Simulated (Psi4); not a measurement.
H$_{4}$AlClO$_{2}$S (SMILES S.[OH][Al]([OH])[Cl]), singlet, geometry from GFN2-xTB (such geometries of metal compounds can be far from the true shape).

The Psi4 input:
```
memory 2 GB

molecule {
0 1
Al    0.38272099    0.44117310    0.19629804
Cl    1.51992249   -0.54168986   -1.20225298
O     0.52683948   -0.02183823    1.78685886
H     0.98219266   -0.17087842    2.59995939
O    -0.28609969    1.91500014   -0.13904933
H    -0.43137504    2.73782022   -0.57627857
S    -1.85983257   -0.77163593    0.04946285
H    -1.39019861   -1.80718168    0.73843383
H    -2.14327148   -0.08540305    1.15042944
}

set {
  basis pcseg-1
}

energy('b3lyp')
print_variables()
```

Q: Predict the nuclear repulsion energy from B3LYP/pcseg-1 run with Psi4 1.11.

A: 361.2143 Eh

Q: What dipole moment does B3LYP/pcseg-1 give?

A: 3.28 D

Q: What is the computed number of basis functions (B3LYP/pcseg-1)?

A: 102

Q: Roughly what does it cost on one core?

A: around 11 core-seconds (rough).
